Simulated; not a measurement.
All-electron atom: the fluorine ion F4+ in [He] 2s2 3s1 (not the ground configuration). Calculated with a radial shooting solver on a logarithmic mesh with Libxc functionals: non-relativistic Kohn-Sham, r2SCAN, spin-polarised, spherical densities, point nucleus; open shells are filled with parallel spins first; meta-GGA in the generalised Kohn-Sham scheme.

Unscreened Slater integrals over Kohn-Sham orbitals (eV). They are taken over the spin-up orbitals.

| integral | value |
|---|---|
| F0(3s,3s) | 11.543 |
| F0(3s,2s) | 14.780 |
| G0(3s,2s) | 1.1342 |
| F0(3s,1s) | 16.853 |
| G0(3s,1s) | 0.68272 |
| F0(2s,2s) | 30.373 |
| F0(2s,1s) | 42.499 |
| G0(2s,1s) | 3.7887 |
| F0(1s,1s) | 146.20 |

The run behind this took 0.19 s (wall time) on one thread (processor not recorded).
